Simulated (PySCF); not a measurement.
Someone meant to run PySCF with PBE0/6-31G, IEF-PCM(water) on H$_{5}$NO$_{3}$Si, singlet, at a GFN2-xTB geometry.

Here is a job for PySCF.
```python
from pyscf import gto, scf, dft, solvent

mol = gto.Mole()
mol.atom = '''
    N     1.601424   -0.552164   -0.233557
    Si   -0.015846    0.006176   -0.005966
    O    -0.039663    1.361783    0.885115
    O    -0.710514    0.363918   -1.437180
    O    -0.849112   -1.121496    0.829870
    H     1.729918   -1.441052   -0.687934
    H     2.250040    0.109532   -0.627420
    H     0.218579    1.292042    1.798943
    H    -1.440012    0.977402   -1.449822
    H    -0.952339   -1.992879    0.462203
'''
mol.basis = '6-31g'
mol.charge = 0
mol.spin = 0
mol.verbose = 4
mol.build()

mf = dft.RKS(mol)
mf.xc = 'pbe0'
mf = mf.PCM()
mf.with_solvent.method = 'IEFPCM-SMD'
mf.with_solvent.eps = 78.3553
mf.kernel()
```

The log (banner, timings and long lists left out):

```
DIIS = <class 'pyscf.scf.diis.CDIIS'>
diis_start_cycle = 1
diis_space = 8
diis_damp = 0
SCF conv_tol = 1e-09
SCF conv_tol_grad = None
SCF max_cycles = 50
direct_scf = True
direct_scf_tol = 1e-13
XC library pyscf.dft.libxc version 7.1.2
    S. Lehtola, C. Steigemann, M. J. T. Oliveira, and M. A. L. Marques,  SoftwareX 7, 1–5 (2018)
XC functionals = pbe0
    C. Adamo and V. Barone,  J. Chem. Phys. 110, 6158 (1999)
    M. Ernzerhof and G. E. Scuseria,  J. Chem. Phys. 110, 5029 (1999)
radial grids:
    Treutler-Ahlrichs [JCP 102, 346 (1995); DOI:10.1063/1.469408] (M4) radial grids

becke partition: Becke, JCP 88, 2547 (1988); DOI:10.1063/1.454033
pruning grids: <function nwchem_prune>
grids dens level: 3
symmetrized grids: False
atomic radii adjust function: <function treutler_atomic_radii_adjust>
small_rho_cutoff = 0
******** <class 'pyscf.solvent.pcm.PCM'> (In testing) ********

WARN: PCM is an experimental feature. It is still in testing.
Features and APIs may be changed in the future.

lebedev_order = 29 (302 grids per sphere)
eps = 78.3553
frozen = False
Set gradient conv threshold to 3.16228e-05
Initial guess from minao.
tot grids = 124368
Traceback (most recent call last):
  File "input.py", line 27, in <module>
  File "<string>", line 2, in kernel
  File "site-packages/pyscf/scf/hf.py", line 2099, in scf
  File "site-packages/pyscf/scf/hf.py", line 132, in kernel
  File "site-packages/pyscf/solvent/_attach_solvent.py", line 88, in get_veff
  File "site-packages/pyscf/solvent/ddcosmo.py", line 764, in kernel
  File "site-packages/pyscf/solvent/pcm.py", line 470, in _get_vind
  File "site-packages/pyscf/solvent/pcm.py", line 445, in build
RuntimeError: Unknown implicit solvent model: IEFPCM-SMD
```

**Question.** Find the mistake and give the fix.

**Answer.** The model's name is misspelt. The program stops before any SCF cycle: `RuntimeError: Unknown implicit solvent model: IEFPCM-SMD`. Mend: 'IEF-PCM'.
```diff
 mf = mf.PCM()
-mf.with_solvent.method = 'IEFPCM-SMD'
+mf.with_solvent.method = 'IEF-PCM'
 mf.with_solvent.eps = 78.3553
```
The mended run converges to -572.49764 Eh.
